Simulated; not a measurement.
Values are calculated unless marked as measured or tabulated.
All-electron atom: Ba IV in [Kr] 4d10 5s2 5p5 (the NIST ground configuration). Level of theory: Dirac Kohn-Sham, BP86, spin-unpolarised, spherical densities, finite nucleus; open shells fill j = l - 1/2 first; Fermi nuclear charge, rms radius 4.8378 fm (a radial shooting solver on a logarithmic mesh with Libxc functionals).

Spin-orbit splittings of the eigenvalues, e(l+1/2) - e(l-1/2), with zeta = 2 splitting/(2l+1) and mean radii in bohr:

shell	occ.	splitting (eV)	zeta (eV)	<r> j=l-1/2	<r> j=l+1/2
2p	6	381.9	254.6	0.09192	0.09792
3p	6	73.81	49.21	0.2815	0.2934
3d	10	15.73	6.293	0.2644	0.2681
4p	6	15.41	10.27	0.6965	0.7237
4d	10	2.624	1.049	0.7933	0.8032
4f	0	0.2073	0.05923	1.283	1.294
5p	5	2.307	1.538	1.784	1.853

Run time: the run behind this took 0.18 s (wall time) on one thread of Arm Neoverse N1. The host was shared with other jobs.
